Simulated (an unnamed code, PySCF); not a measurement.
C$_{4}$H$_{10}$AlClO (SMILES CC(C)(C)[O][AlH][Cl]), singlet, at a GFN2-xTB geometry (such geometries of metal compounds can be far from the true shape), with bond 17-8 at 2.4 times its length. Base run: PySCF with CASSCF(2,4)/STO-3G.

Input for PySCF:
```python
from pyscf import gto, scf, mcscf
import numpy

mol = gto.M(
    atom='''
Al    1.197317   -0.219334    0.907177
Cl    0.678900   -0.699230    2.808254
H     2.656685   -0.114355    0.526175
O     0.118323    0.072302   -0.290035
C    -0.683920    0.348312   -1.407652
C    -1.675647    1.453202   -1.034777
C     0.216897    0.806965   -2.556405
C    -1.433394   -0.928415   -1.796555
H    -2.312551    1.694558   -1.881361
H    -1.133494    2.346273   -0.731246
H    -2.295221    1.126265   -0.202926
H     0.763775    1.698666   -2.258994
H    -0.374255    1.028370   -3.440809
H     0.935434    0.025465   -2.791819
H    -2.050885   -1.260561   -0.965137
H    -0.720285   -1.715274   -2.033017
H    -2.951219   -0.500139   -3.873269
''',
    basis='sto-3g',
    charge=0,
    spin=0,
    verbose=4,
)

mf = scf.RHF(mol)
mf.kernel()
mc = mcscf.CASSCF(mf, 4, 2)
mc.fix_spin_(ss=0.0)
mc.kernel()
occ = numpy.linalg.eigvalsh(mc.fcisolver.make_rdm1(mc.ci, mc.ncas, mc.nelecas))[::-1]
ss = mc.fcisolver.spin_square(mc.ci, mc.ncas, mc.nelecas)[0]
print('natural occupations', occ.round(4), ' <S^2>', round(ss, 4))
```

Programs used: unnamed code, PySCF; a row that names a program was run with it.

Each row names what was changed in the base input (with any setting that the change needs).

```tsv
change	ΔE vs base (mEh)	natural occupations	<S^2> of the state	outcome
base	0.000	1.30 0.70 0.00 0.00	0.00	converged
conv_tol = 1e-5	0.000	1.30 0.70 0.00 0.00	0.00	converged
code = unnamed; correction = SC-NEVPT2, all electrons	[?]	-	-	converged
state_average = 2 states	0.038	-	-	converged
orbitals = fixed (CASCI); correction = SC-NEVPT2	[?]	1.33 0.67 0.00 0.00	0.00	converged
solver = newton	0.000	1.30 0.70 0.00 0.00	0.00	converged
start = MP2 natural orbitals	-0.005	1.30 0.70 0.00 0.00	0.00	converged
fix_spin_ = off	0.000	1.30 0.70 0.00 0.00	0.00	converged
active space = 8 electrons, 6 orbitals	-	-	-	not converged
code = unnamed	0.025	-	-	converged
orbitals = fixed (CASCI)	[?]	1.33 0.67 0.00 0.00	0.00	converged
```

**Question.** Fill in the missing entries.

**Answer.** 
- code = unnamed; correction = SC-NEVPT2, all electrons, ΔE vs base (mEh): -259.6
- orbitals = fixed (CASCI); correction = SC-NEVPT2, ΔE vs base (mEh): -262.4
- orbitals = fixed (CASCI), ΔE vs base (mEh): 15.677

Active orbitals are taken around the Fermi level unless the row says otherwise; CASSCF can end in different local minima, and two programs can end on different orbitals. State-averaged rows give the lowest state.

The unnamed code warned in this series: the state or the total is in doubt.
